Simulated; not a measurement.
Consider the redistribution: `C[CH]([AlH2])[AlH][SiH3]` + `FBCF` → `F[CH2][AlH][SiH3]` + `C[CH]([AlH2])BF`.

Gas-phase electronic energies from the program, PBE0-D4/def2-TZVP geometries. CCSD(T)/CBS adds triple-zeta CCSD(T) − MP2 to the extrapolated MP2 energy (def2 sets, frozen cores). DFT in def2-TZVPP. One conformer a species, not always the lowest.

```json
{"level": "r2SCAN-D4", "ΔE (kJ/mol)": "-2.7"}
{"level": "B2PLYP", "ΔE (kJ/mol)": "-4.4"}
{"level": "r2SCAN", "ΔE (kJ/mol)": "-3.6"}
{"level": "PBE0", "ΔE (kJ/mol)": "-4.4"}
{"level": "SCS-MP2/def2-TZVPP", "ΔE (kJ/mol)": "-0.4"}
{"level": "CCSD/def2-TZVPP", "ΔE (kJ/mol)": "-1.0"}
{"level": "HF/CBS(def2)", "ΔE (kJ/mol)": "-2.1"}
{"level": "CCSD/CBS(def2)", "ΔE (kJ/mol)": "-2.6"}
```

(1) What does CCSD(T)/CBS give? (Estimate.)

Largest T1 diagnostic among the species: 0.012.

Results:

(1) The calculation gave: -1.8 kJ/mol. The listed levels differ from it by -0.9, -2.6, -1.8, -2.6, 1.4, 0.8, -0.3, -0.8 kJ/mol.

The D4 term adds +4.1 kJ/mol with B3LYP and +2.5 kJ/mol with PBE0; it sums over pairs of atoms, weighted by their polarisabilities, and B3LYP, whose exchange is more repulsive, gets the larger term.

B3LYP here is the variant with VWN-RPA as its local correlation; programs differ in this.

CCSD(T)/CBS has its own doubt, a few kJ/mol and more with outer-core shells, so smaller differences from it don't rank the levels.

Wall-clock times of runs on species here (7 to 15 atoms): PBE0-D4/def2-TZVPP single point (4 runs), 1.8 to 7.5 s each on 2 to 4 threads; PBE0-D4/def2-TZVP vibrational analysis (2 runs), 57 s to 2.8 min each on 2 threads. They ran on AMD EPYC 7R13 or Arm Neoverse V1. The hosts were shared, so the times are rough. The program was a development build.
